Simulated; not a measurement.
Results of a calculation; reference values are marked as such.
Q: Md75+, configuration [Ar] 3d8 (the NIST ground configuration). Code: a radial shooting solver on a logarithmic mesh with Libxc functionals. Model: Dirac Kohn-Sham, exchange-only PBE, spin-unpolarised, spherical densities, finite nucleus; open shells fill j = l - 1/2 first; Fermi nuclear charge, rms radius 5.89 fm (estimated from 0.836 A^(1/3) + 0.57 fm). Some entries of the table are withheld. Estimate them.

orbital  occ.  eigenvalue (hartree)  <r^2> (bohr^2)
1s1/2       2             -5566.380       0.0001989
2s1/2       2             -1242.064             (1)
2p1/2       2             -1211.466             (2)
2p3/2       4             -983.3692             (3)
3s1/2       2                   (4)         0.01775
3p1/2       2                   (5)             (6)
3p3/2       4                   (7)             (8)
3d3/2       4                   (9)         0.01523
3d5/2       4                  (10)         0.01656

A: 
(1) 2s1/2 <r^2> (bohr^2): 0.002861
(2) 2p1/2 <r^2> (bohr^2): 0.001918
(3) 2p3/2 <r^2> (bohr^2): 0.003053
(4) 3s1/2 eigenvalue (hartree): -459.1320
(5) 3p1/2 eigenvalue (hartree): -445.7481
(6) 3p1/2 <r^2> (bohr^2): 0.01565
(7) 3p3/2 eigenvalue (hartree): -388.3355
(8) 3p3/2 <r^2> (bohr^2): 0.02086
(9) 3d3/2 eigenvalue (hartree): -368.7650
(10) 3d5/2 eigenvalue (hartree): -357.4636

Cost: the run behind this took 0.09 s (wall time) on one thread (processor not recorded).
